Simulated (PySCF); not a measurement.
Geometry (Å), atoms numbered from 1 in this order:
```xyz
13

Sn    1.8795   -0.2257   -0.2160
F     3.2294    1.1218   -0.2056
F     2.8632   -1.8341    0.0807
F     1.0529   -0.2739   -2.0162
N     0.0295    0.0705    0.4063
C    -0.4883    0.1831    1.7635
Sn   -1.1713    0.0405   -1.2429
F    -1.4548   -1.6289   -2.1282
F    -1.1189    1.5175   -2.4534
F    -2.8430    0.3195   -0.3210
H    -0.3511   -0.7436    2.3439
H    -1.5686    0.3798    1.7009
H    -0.0279    1.0212    2.3102
```

Geometry: PBE0-D3(BJ)/def2-SVP; GIAO shifts from PySCF 2.14, gas phase, scalar relativity only through the core potential, averaged over equivalent atoms.

At KT2/pcSseg-1 (def2-TZVP on Sn) (251 basis functions, 66 s wall time on 1 thread of an Arm Neoverse V2, shared host):
| atoms | δ (ppm) |
| --- | --- |
| F2/F3/F4/F8/F9/F10 | -149.3 |
| N5 | 109.9 |
| C6 | 43.0 |
| H11/H12/H13 | 3.67 |

References, each an isolated molecule treated in the same way: ¹⁹F (σref 138.57) vs CFCl3; ¹⁵N (σref 264.30) against NH3; ¹³C (σref 183.22), ¹H (σref 31.18) vs TMS.

**Question.** Predict the values at PBE0/pcSseg-1 (def2-TZVP on Sn) on the same geometry.

**Answer.** 
```csv
atoms,δ at PBE0/pcSseg-1 (def2-TZVP on Sn),change
F2/F3/F4/F8/F9/F10,-153.4,-4.1
N5,78.3,-31.6
C6,38.8,-4.2
H11/H12/H13,3.45,-0.22
```

Chemical shifts δ = σref − σ; ¹⁹F (σref 177.25) vs CFCl3; NH3 for ¹⁵N (σref 265.67); TMS for ¹³C (σref 184.41), ¹H (σref 31.27), all at this level.

The largest change is at N5 (nitrogen bonded to C, 2 Sn). Cost: 251 basis functions, 62 s wall time on 1 thread of an Arm Neoverse V2, shared host.

Sn is described by an effective core potential, so it has no shielding of its own here; spin–orbit effects on the atoms bonded to it, which can be large, are absent, and the values of these neighbours are rough. The averaged F atoms aren't alike in the static structure (σ from 266 to 325 ppm); the average presumes fast exchange among these sites. Unscaled 19F shifts against computed CFCl3 carry errors that often reach 10 to 50 ppm. Experimental scales use liquid or dissolved standards, which lie at an offset from isolated NH3 (liquid NH3: subtract about 20 ppm).
